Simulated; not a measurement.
Reaction (formal exchange of groups at the Si–Si bond): `F[SiH](Cl)[SiH2][SiH3]` + `N=CCF` → `N=CC[SiH2][SiH3]` + `F[SiH](F)Cl`

Isolated molecules relaxed with PBE0-D4/def2-TZVP; ΔE leaves out vibrations. CCSD(T)/CBS is the MP2 limit (def2-TZVPP, def2-QZVPP) plus CCSD(T) − MP2 in def2-TZVPP, frozen cores. Functionals use def2-TZVPP. B3LYP here is the variant with VWN-RPA as its local correlation; programs differ in this. One conformer a species, not always the lowest.

```csv
level,ΔE (kcal/mol)
r2SCAN-D4,-54.6
B3LYP-D4,-53.6
B2PLYP,-55.8
PBE,-49.0
```

**Question.** What does CCSD(T)/CBS give? (Estimate.)

**Answer.** The calculation gave: -57.0 kcal/mol. The listed levels differ from it by 2.4, 3.4, 1.2, 8.0 kcal/mol.

Largest T1 diagnostic among the species: 0.013.

From PBE to PBE0 (25 % exact exchange), in def2-TZVPP and without D4, ΔE moves by −2.2 kcal/mol. The D4 term adds −0.9 kcal/mol with B3LYP and −0.5 kcal/mol with PBE0; it sums over pairs of atoms, weighted by their polarisabilities, and B3LYP, whose exchange is more repulsive, gets the larger term.

CCSD(T)/CBS has its own doubt, a few kJ/mol and more with outer-core shells, so smaller differences from it don't rank the levels.

Wall-clock times of runs on species here (5 to 14 atoms): PBE0-D4/def2-TZVPP single point (4 runs), 2.3 to 4.3 s each; CCSD(T)/def2-TZVPP single point (4 runs), 21 s to 14 min each. They ran on 2 to 4 threads of Arm Neoverse V1 or Arm Neoverse V2 (where recorded). Some hosts were shared, and the program was a development build.
